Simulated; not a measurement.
Molecule: Zn2, charge 0, multiplicity 1. 
Geometry from a B3LYP-D3(BJ)/def2-TZVP optimisation:
```
Zn
Zn 1 3.4198
```
Charge 0, spin multiplicity 1.

Computed values are from the program. Valence correlation only, unless marked. Open shells are spin-unrestricted. Spin-orbit coupling is left out. The frozen core is the preceding noble-gas configuration, with the filled d and f shells of earlier blocks. No relativistic terms. CBS marks a two-point X^-3 extrapolation of the correlation energy; Hartree-Fock from the larger set.

The atomisation energy De is 2.1 kJ/mol at CCSD(T)/CBS(def2-TZVPPD,def2-QZVPPD), the total energy is -3556.7446 Eh at CCSD(T)/CBS(def2-TZVPPD,def2-QZVPPD) and the dipole moment is 0.00 D at CCSD(T)/def2-SVPD. The T1 diagnostic is 0.020 at CCSD/def2-QZVPP.
